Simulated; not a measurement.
Spin states of hydrogen telluride, started from a rough parent molecule geometry. Each multiplicity (1, 3) was relaxed separately from this start (or a copy with other small noise):

```xyz
3

Te     0.0009     0.8129     0.0107
H     -1.1394    -0.4061    -0.0042
H      1.1385    -0.4068    -0.0064
```

Charge 0. Energies are electronic, without zero-point terms. Runs at multiplicity 5 are not shown (unconverged, doubtful or too high), so this orders the listed states alone. The multiplicity alone is fixed; the spatial state is the one that the search reached.

Give the order of the spin states from r2SCANh/def2-TZVP with def2 ECPs (unrestricted).

Singlet < triplet. The singlet lies lowest; the triplet follows 67.9 kcal/mol above it. On relaxation the triplet breaks one Te–H bond (stretched to 2.479 Å), so its energy is that of an HTe···H complex.

| state | ΔE (kcal/mol) | <S²> | point group | bonding | Hessian |
|---|---|---|---|---|---|
| singlet | 0.0 | 0.00 | C2v | same bonds | minimum |
| triplet | 67.9 | 2.01 | Cs | one Te–H bond broken (HTe···H) | minimum |

- singlet: Distances (Å): Te1–H2 1.653, Te1–H3 1.653; angles (°): H2–Te1–H3 90.2.
- triplet: Distances (Å): Te1–H2 1.655, Te1–H3 2.479; angles (°): H2–Te1–H3 78.6.

Spin–orbit coupling is left out, which matters for heavy atoms.
